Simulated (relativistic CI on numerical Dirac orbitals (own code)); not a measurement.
Computed by Dirac-Coulomb-Breit CI, separate exchange-only KLI orbitals for each configuration, a model potential for QED, unscaled Slater integrals (own radial code, finite nucleus).

The strongest absorption lines from the ground level of an ion, among the configurations computed and to levels below about 46400 eV (vacuum wavelength in Å, gf): 0.3379 (0.68), 0.3380 (1.1), 0.3381 (1.5), 0.3846 (0.77), 0.5079 (3.9), 0.5083 (1.2), 0.8953 (0.83), 0.9067 (0.81).

Question: Which ion is it?
A. Sg XCIX
B. Bk XC
C. Mc CX
D. Mc CVIII

Answer: D. Mc CVIII has 8 electrons and the ground level 2s2.2p4 3P_2; the strongest line goes to 2s2.2p3.3d 3D°_3. The pattern of lines fixes the number of electrons, and along that sequence the line energies rise steadily with the charge (about as its square where n changes within one kind of shell, about linearly where n is kept but much faster in heavy ions where fine structure, which grows about as Z⁴, sets the gap, and irregularly where shells cross), which fixes Z. Configurations outside the model, such as inner-shell arrays, can give stronger lines. At this charge energies of transitions that change n are usually good to better than 1 %, and those within a shell (Δn = 0) to a few per cent.

LS names give the leading component of a level, which can be under half, so a name can repeat, a term be missing and a line seem to break the LS rules.

The run behind this needed 1.4 s of wall time on one thread (processor not recorded).
